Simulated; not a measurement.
Basis-set series for CH$_{4}$AlNO, SMILES `N=C[O][AlH2]`. Charge 0, multiplicity 1. The geometry is a stationary point of PBE0-D4/def2-TZVP. It is one conformer, not always the lowest.

| functional | basis | functions | energy (Eh) | HOMO (eV) | LUMO (eV) |
| --- | --- | --- | --- | --- | --- |
| PBE0-D4 | def2-TZVPP | 191 | -412.70905 | -8.01 | -1.58 |
| PBE0-D4 | def2-QZVPP | 361 | -412.72657 | -8.05 | -1.62 |
| ωB97M-V | def2-TZVPP | 191 | -412.93881 | -10.44 | 0.03 |
| ωB97M-V | def2-QZVPP | 361 | -412.95553 | -10.48 | -0.17 |

(1) Give the rows for def2-SVP. (Estimate.)

Results:

(1) Computed: 
```tsv
functional	basis	functions	energy (Eh)	HOMO (eV)	LUMO (eV)
PBE0-D4	def2-SVP	80	-412.42294	-7.79	-1.49
ωB97M-V	def2-SVP	80	-412.64627	-10.19	0.22
```

Positive LUMOs are unbound and depend on the basis.

Wall times of runs on this molecule (8 atoms): PBE0-D4/def2-SVP single point, 1.1 s; PBE0-D4/def2-TZVP relaxation, 1.9 min. They ran on 2 threads of Arm Neoverse V1. The hosts were shared, and the program was a development build.
